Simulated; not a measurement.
`C[SiH](N)[GaH2]` + HCl → `C[SiH](N)Cl` + `[GaH3]` at 600 K and 1 bar (cleavage of the Si–Ga bond).

Program: an electronic-structure code. Geometries: PBE0-D4/def2-TZVP. ΔE: electronic, gas phase. CCSD(T)/CBS is the MP2 limit (def2-TZVPP, def2-QZVPP) plus CCSD(T) − MP2 in def2-TZVPP, frozen cores. This one scheme is used for every species. For Ga outer-core shells are correlated without core-valence functions, which leaves a few kJ/mol of doubt a bond. Scalar relativity is left out up to krypton. One conformer a species, not always the lowest.

```tsv
species	CCSD(T)/CBS energy (Eh)	H − E (kJ/mol)	S (J/(mol·K))
`C[SiH](N)[GaH2]`	-2310.60928	295.4	484.2
HCl	-460.38127	35.4	207.2
`C[SiH](N)Cl`	-845.32705	251.7	418.6
`[GaH3]`	-1925.70545	74.9	253.2
```

H − E and S are ideal-gas, rigid-rotor, harmonic terms from PBE0-D4/def2-TZVP, for one conformer and one mirror image of each species. 1 Eh = 2625.50 kJ/mol, R = 8.31446 J/(mol·K).

Task: By hand: ΔE, ΔH, ΔS and ΔG.

Result: ΔE = (-845.32705) + (-1925.70545) − (-2310.60928) − (-460.38127) = -0.04195 Eh = -110.1 kJ/mol. Δ(H − E) = 251.7 + 74.9 − 295.4 − 35.4 = -4.2, so ΔH = -114.3 kJ/mol. ΔS = 418.6 + 253.2 − 484.2 − 207.2 = -19.6 J/(mol·K). ΔG = -114.3 − 600 × (-19.6)/1000 = -102.5 kJ/mol.

Task: By hand: the equilibrium constant, and the temperature at which ΔG would vanish if ΔH and ΔS stayed fixed.

Result: log₁₀ K = −ΔG/(RT ln 10) = 8.9. ΔG = 0 at ΔH/ΔS = 5832 K, far beyond where these terms or the molecules hold.

ΔH outweighs TΔS. A doubt of 5 kJ/mol in ΔE shifts log₁₀ K by 0.4 here. Other conformers and mirror images would add mixing entropy, several J/(mol·K) or more a flexible species. These are equilibria of isolated gas molecules and say nothing of rates. Largest T1 diagnostic: 0.013 (customary marks: 0.02 for closed shells, 0.045 for open ones).

Wall times of runs on species here (2 to 12 atoms): PBE0-D4/def2-TZVPP single point (4 runs), 0.2 to 4.2 s each on 2 to 4 threads; PBE0-D4/def2-TZVP vibrational analysis (4 runs), 1.5 s to 2.8 min each on 2 to 4 threads, plus one NVIDIA H100 GPU for one of the runs. They ran on AMD EPYC 7R13 or Arm Neoverse V1 (where recorded). Some hosts and some GPUs were shared with other jobs. The program was a development build.
